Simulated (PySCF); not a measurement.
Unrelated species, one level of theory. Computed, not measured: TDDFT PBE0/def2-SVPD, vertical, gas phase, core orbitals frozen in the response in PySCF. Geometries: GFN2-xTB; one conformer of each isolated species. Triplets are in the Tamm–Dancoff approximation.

Question: Rank by computed lowest singlet excitation energy, lowest first.
A. `CS[Si@@H](O)[SiH3]`
B. `[SiH3]c1cncpc1`
C. `CO[SiH](OC)NC`
D. `C=C=CCCl`
E. `FC(=O)/C(C=C)=C/F`

Answer: B (3.64 eV), A (4.72 eV), E (4.85 eV), D (5.80 eV), C (6.03 eV).

```tsv
SMILES	S1 (eV)	T1 (eV)	gap (eV)	f (S1)	HOMO (eV)	S1 mainly
[SiH3]c1cncpc1	3.64	3.21	5.17	0.003	-7.12	H→L (99%)
CS[Si@@H](O)[SiH3]	4.72	4.42	6.05	0.008	-6.74	H→L (97%)
C=C/C(=C\F)C(=O)F	4.85	2.92	5.33	0.173	-7.59	H→L (89%)
C=C=CCCl	5.80	4.47	7.32	0.010	-7.77	H→L+1 (35%)
CN[SiH](OC)OC	6.03	5.78	7.29	0.005	-6.71	H→L (86%)
```

H and L stand for HOMO and LUMO.

Mean S1 by what the SMILES shows (count): single bonds only 5.38 eV (2); a double or triple bond but no aromatic ring 5.33 eV (2).

- `[SiH3]c1cncpc1`: Löwdin shares by element: HOMO nitrogen 46%, phosphorus 20%, carbon 19% or more (atoms not listed hold the other 15%); LUMO carbon 46% or more, phosphorus 34% (atoms not listed hold the other 20%).
- `CS[Si@@H](O)[SiH3]`: Löwdin shares by element: HOMO sulfur 67%, silicon 14%, carbon 10%; LUMO silicon 39%, sulfur 23%, oxygen 10% (atoms not listed hold the other 28%).
- `C=C/C(=C\F)C(=O)F`: Löwdin shares by element: HOMO carbon 81% or more (atoms not listed hold the other 19%); LUMO carbon 58% or more, oxygen 13% (atoms not listed hold the other 28%).
- `C=C=CCCl`: Löwdin shares by element: HOMO carbon 70% or more, chlorine 18%; LUMO carbon 52% or more, chlorine 24% (atoms not listed hold the other 24%).
- `CN[SiH](OC)OC`: Löwdin shares by element: HOMO nitrogen 60%, carbon 12% or more, silicon 8%, hydrogen 6% or more; LUMO hydrogen 22% or more, carbon 21% or more, silicon 17% (atoms not listed hold the other 39%).

Cost: 5 timed runs behind this (TDDFT PBE0/def2-SVPD; inputs of 10 to 18 atoms) took 19 to 88 s of wall time each (median 60 s), on one thread of Arm Neoverse V1 or Intel Xeon at 2.5 GHz (where recorded). Some hosts were shared, so the times are rough.
